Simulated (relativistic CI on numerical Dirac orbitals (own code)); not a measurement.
One change at a time: Ac XLV

Base calculation: Dirac-Coulomb-Breit CI, KLI orbitals optimised for each configuration, a model potential for QED, unscaled Slater integrals.

CI space (outside the closed core [Ar] 3d10): 4s2.4p6.4d9, 4s2.4p6.4d8.4f, 4s2.4p5.4d10, 4s2.4p5.4d9.4f, 4s.4p6.4d10, 4s.4p6.4d9.4f, 4s2.4p6.4d8.5s, 4s2.4p6.4d7.4f.5s, 4s2.4p6.4d8.5p, 4s2.4p6.4d8.5d, 4s2.4p5.4d9.5s. Double excitations out of closed p, d and f shells are left out; levels of such configurations are missing from the list, as are those of other unlisted configurations, and high levels can miss mixing partners.

The lowest level and the first level of each name with at least 55 % of one term (blank where a level has no safe partner in the second run):

| Level | Base (cm⁻¹) | Shift (cm⁻¹) |
| --- | --- | --- |
| 4s2.4p6.4d9 2D_5/2 | 0 | 0 |
| 4s2.4p6.4d9 2D_3/2 | 370770 | +16 |
| 4s2.4p6.4d8.4f 4I°_15/2 | 2255450 | -1489 |
| 4s2.4p6.4d8.4f 4H°_13/2 | 2278210 | -1480 |
| 4s2.4p6.4d8.4f 4F°_3/2 | 2479518 | -1516 |
| 4s2.4p6.4d8.4f 4I°_11/2 | 2532782 | -1507 |
| 4s2.4p6.4d8.4f 2K°_13/2 | 2557254 | -1507 |
| 4s2.4p6.4d8.4f 2K°_15/2 | 2655909 | -1541 |

At this charge energies of transitions that change n are usually good to better than 1 %, and those within a shell (Δn = 0) to a few per cent.

Task: One thing was changed in a second run, which moved the levels as shown. Which?
A. one mean potential for all configurations
B. configuration mixing switched off
C. valence Slater integrals scaled by 0.9
D. Breit term removed
E. QED terms removed

Result: A. One mean potential for all configurations. One potential for all configurations removes the relaxation of the orbitals, which moves whole configurations and changes the integrals a little.

LS names give the leading component of a level, which can be under half, so a name can repeat, a term be missing and a line seem to break the LS rules.

Run times: of two timed runs behind this, the shorter needed 0.42 s of wall time and the longer 0.67 s, on one thread of Arm Neoverse V2. The hosts were shared, so the times are rough.
